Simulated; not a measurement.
Ionisation of the protactinium ion Pa3+, [Rn] 5f2, to [Rn] 5f1 as the strength of local exchange is varied. Method: Dirac Kohn-Sham, Slater X-alpha exchange (alpha = 2/3 is LDA exchange), no correlation, spin-unpolarised, spherical densities, finite nucleus; open shells are shared between the two j in proportion to 2j + 1; Fermi nuclear charge, rms radius 5.6995 fm; computed with a radial shooting solver on a logarithmic mesh with Libxc functionals.

alpha  E(Pa3+) (hartree)  exchange (hartree)  IE (eV)  -e of the level emptied (eV)  <r> of it (bohr)
0.595        -27214.0109           -396.3096   27.807                21.011 (5f7/2)             1.564
0.667        -27262.0101           -445.0507   29.404                22.441 (5f7/2)             1.524
0.694        -27280.0316           -463.3720   30.016                22.992 (5f7/2)             1.510
0.844        -27380.3675           -565.5882   33.540                26.194 (5f7/2)             1.440
0.979        -27470.9831           -658.2066   36.886                29.269 (5f7/2)             1.387
1.04         -27512.0252           -700.2501   38.450                30.716 (5f7/2)             1.366

NIST Atomic Spectra Database: 30.9 +/- 0.4 eV (semi-empirical). The Delta-SCF value meets it near alpha = 0.73. Spin polarisation and multiplet splitting are left out, so open shells lie too high by an amount that depends on their filling. Sharing an open shell by 2j + 1 raises it above the true ground level by a part of the spin-orbit splitting, which enters the differences from NIST.

Beside tabulated values, note that spin-unpolarised runs miss the spin-polarisation part of the exchange energy of open shells.

Run times: 12 timed runs behind this took 0.34 to 0.45 s of wall time each (median 0.38 s), on one thread (processor not recorded).
